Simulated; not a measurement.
Consider the ligand exchange at the Si–C bond: `BC[SiH2]CC` + `C=C=N` → `BC[SiH2]N=C=C` + `CC`.

Calculated with an electronic-structure code (gas phase, PBE0-D4/def2-TZVP geometries, no zero-point term in ΔE). CBS: MP2 limit from def2 TZ/QZ plus the TZ coupled-cluster correction, frozen cores. This one scheme is used for every species. One conformer a species, not always the lowest.

| level | ΔE (kJ/mol) |
| --- | --- |
| CCSD(T)/def2-TZVPP | -72.6 |
| HF/def2-QZVPP | -95.7 |
| MP2/def2-QZVPP | -80.0 |
| SCS-MP2/def2-QZVPP | -81.5 |

What does CCSD(T)/CBS give? (Best estimate.)

The calculation gave: -73.0 kJ/mol. The listed levels differ from it by 0.4, -22.7, -7.0, -8.5 kJ/mol.

Largest T1 diagnostic among the species: 0.015.

The D4 term adds +4.0 kJ/mol with B3LYP and +2.3 kJ/mol with PBE0; it sums over pairs of atoms, weighted by their polarisabilities, and B3LYP, whose exchange is more repulsive, gets the larger term. From PBE to PBE0 (25 % exact exchange), in def2-TZVPP and without D4, ΔE moves by −3.6 kJ/mol. In def2-TZVPP, CCSD(T) changes the Hartree–Fock value by +22.4 kJ/mol (the triples alone add +2.0 kJ/mol) and MP2 changes it by +15.5 kJ/mol.

B3LYP here is the variant with VWN-RPA as its local correlation; programs differ in this.

CCSD(T)/CBS has its own doubt, a few kJ/mol and more with outer-core shells, so smaller differences from it don't rank the levels.

Wall times of runs on species here (6 to 16 atoms): PBE0-D4/def2-TZVPP single point (4 runs), 0.6 to 4.9 s each; CCSD(T)/def2-TZVPP single point (4 runs), 4.2 s to 21 min each. They ran on 2 to 4 threads of Arm Neoverse V1 or Arm Neoverse V2 (where recorded). Some hosts were shared, so the times are rough. The program was a development build.
